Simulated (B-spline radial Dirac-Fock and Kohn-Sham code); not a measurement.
Hs⁵⁺: non-radiative channels of the 3p1/2 vacancy

System: the Hs⁵⁺ ion, [Rn] 5f14 6d3 (predicted ground configuration).

Calculated with a radial finite-basis atomic code, using independent-particle radiative and Coulomb Auger rates from relativistic LDA hole-state orbitals, with Dirac-Fock energies. Kinetic energies are configuration averages from the vacuum level; the two-hole energies are estimated from single-hole states.

| transition | kinetic energy (eV) | width (meV) | share (%) |
| --- | --- | --- | --- |
| M2-M4N1 | 83.34 | 824 | 4.8 |
| M2-M4N2 | 317.1 | 883 | 5.2 |
| M2-M3N4 | 535.9 | 224 | 1.3 |
| M2-M3N5 | 638.4 | 327 | 1.9 |
| M2-M5N2 | 689.2 | 991 | 5.8 |
| M2-M4N3 | 920.7 | 294 | 1.7 |
| M2-M3N6 | 1111.3 | 430 | 2.5 |
| M2-M3N7 | 1141.8 | 313 | 1.8 |
| M2-M4N4 | 1282.5 | 278 | 1.6 |
| M2-M4N5 | 1382.1 | 692 | 4.0 |
| M2-M4N6 | 1859.6 | 2560 | 15.0 |
| M2-M4N7 | 1886.1 | 4100 | 23.9 |
| M2-M4O1 | 2085.6 | 226 | 1.3 |
| M2-M4O6 | 2713.9 | 322 | 1.9 |
| M2-M4O7 | 2718.2 | 535 | 3.1 |
| M2-N2N5 | 4947.5 | 268 | 1.6 |

Coster-Kronig rates are the weakest part of this model and often come out 1.5 to 2.5 times too large. The listed channels hold 77 % of the non-radiative rate. Summed by principal shells, of 17.1 eV in all: MMN 73.6 %, MMO 12.9 %, MNN 8.5 %, MNO 3.2 %, MMP 1.1 %, MNP 0.4 %.
